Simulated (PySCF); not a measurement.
Spectra and structures to be paired. Method used: PySCF, TDDFT wB97X-D/def2-SVPD, vertical, gas phase, core orbitals frozen in the response. Geometries: GFN2-xTB; one conformer of each isolated species. Triplets are in the Tamm–Dancoff approximation.

A. `FC(F)CO[SiH3]`
B. `c1(nnc(C)c(C#N)n1)C`
C. `C=C1C=CC=CC=C1`
D. `C=Cc1ccccc1`
E. `C1C2C=CC3C(C=1)C23`

Lowest singlet levels (six at most, fewer where fewer were computed) with oscillator strengths:

1. 438 nm (f 0.014); 269 nm (f 0.345); 215 nm (f 0.000); 200 nm (f 0.632); 197 nm (f 0.003); 194 nm (f 0.000); T1 1.90 eV
2. 166 nm (f 0.000); 155 nm (f 0.014); 144 nm (f 0.049); 140 nm (f 0.003); 137 nm (f 0.013); 136 nm (f 0.015); T1 7.15 eV
3. 244 nm (f 0.164); 236 nm (f 0.221); 194 nm (f 0.287); 185 nm (f 0.468); 178 nm (f 0.015); 171 nm (f 0.000); T1 3.35 eV
4. 216 nm (f 0.033); 211 nm (f 0.030); 190 nm (f 0.075); 187 nm (f 0.147); 181 nm (f 0.030); 176 nm (f 0.031); T1 3.99 eV
5. 441 nm (f 0.003); 309 nm (f 0.000); 248 nm (f 0.142); 239 nm (f 0.000); 223 nm (f 0.000); 201 nm (f 0.078); T1 2.22 eV

Question: Which spectrum belongs to which structure?

Answer: 1 = C, 2 = A, 3 = D, 4 = E, 5 = B.
- A: S1 at 7.45 eV, HOMO→LUMO (92%); Löwdin shares by element: HOMO oxygen 42%, silicon 14%, hydrogen 10% or more, carbon 9% or more (atoms not listed hold the other 25%); LUMO silicon 39%, hydrogen 23% or more, oxygen 11% (atoms not listed hold the other 27%); HOMO -10.46 and LUMO 1.80 eV.
- B: S1 at 2.81 eV, HOMO→LUMO (96%); Löwdin shares by element: HOMO nitrogen 78% or more, carbon 8% or more; LUMO nitrogen 50% or more, carbon 19% or more (atoms not listed hold the other 31%); HOMO -9.23 and LUMO -1.33 eV.
- C: S1 at 2.83 eV, HOMO→LUMO (99%); Löwdin shares by element: HOMO carbon 56% or more (atoms not listed hold the other 44%); LUMO carbon 65% or more (atoms not listed hold the other 35%); HOMO -7.22 and LUMO -0.14 eV; point group C2v, 2 of its 6 listed states under f = 0.0005.
- D: S1 at 5.08 eV, HOMO→LUMO (46%), HOMO→LUMO+1 (28%), HOMO-1→LUMO (20%); Löwdin shares by element: HOMO carbon 65% or more (atoms not listed hold the other 35%); LUMO carbon 59% or more (atoms not listed hold the other 41%); HOMO -8.32 and LUMO 0.58 eV; point group Cs, 1 of its 6 listed states under f = 0.0005.
- E: S1 at 5.75 eV, HOMO→LUMO (94%); Löwdin shares by element: HOMO carbon 77% or more (atoms not listed hold the other 23%); LUMO carbon 64% or more (atoms not listed hold the other 36%); HOMO -8.24 and LUMO 1.83 eV; point group Cs.
B and C have S1 within 0.02 eV of each other; their strongest listed levels stand at 5.00 eV (f 0.142) and 6.21 eV (f 0.632).

Cost: 5 timed runs behind this (TDDFT wB97X-D/def2-SVPD; inputs of 12 to 16 atoms) took 27 to 87 s of wall time each (median 53 s), on one thread of Arm Neoverse V1 (where recorded). Some hosts were shared, so the times are rough.
